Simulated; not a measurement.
Reactions of CH8BFSi2, SMILES `B[SiH2][SiH](C)F`.

Gas-phase electronic energies from the program, PBE0-D4/def2-TZVP geometries. CCSD(T)/CBS is the MP2 limit (def2-TZVPP, def2-QZVPP) plus CCSD(T) − MP2 in def2-TZVPP, frozen cores. This one scheme is used for every species. One conformer a species, not always the lowest.

Problem. Order these by ΔE at CCSD(T)/CBS, lowest first. (Estimate.)
A. `B[SiH2][SiH](C)F` → `F[SiH2]BC[SiH3]`
B. `B[SiH2][SiH](C)F` + H₂O → `C[SiH](F)[SiH2]O` + BH₃
C. `B[SiH2][SiH](C)F` + H–F → `B[SiH2]F` + `C[SiH2]F`
D. `B[SiH2][SiH](C)F` + `C=N` → `B[SiH2]N=C` + `C[SiH2]F`
E. `B[SiH2][SiH](C)F` + `OBCCO` → `BCCBO` + `C[SiH](F)[SiH2]O`
F. `B[SiH2][SiH](C)F` + NH₃ → `C[SiH](F)[SiH2]N` + BH₃
G. `B[SiH2][SiH](C)F` → `B[Si](C)(F)[SiH3]`

Solution. E (-39.9 kcal/mol), C (-29.0 kcal/mol), B (-19.1 kcal/mol), F (-9.8 kcal/mol), D (-7.2 kcal/mol), A (-2.7 kcal/mol), G (+2.3 kcal/mol).

Largest T1 diagnostic: 0.013, for `B[SiH2][SiH](C)F`.

Wall-clock times of runs on species here: CCSD(T)/def2-TZVPP single point (15 runs), 0.25 s to 7.3 min each. They ran on 2 to 4 threads of various AMD EPYC, Arm Neoverse and Intel Xeon processors (where recorded), plus one NVIDIA H100 GPU for one of the runs. Some shared hosts and GPUs; development build.
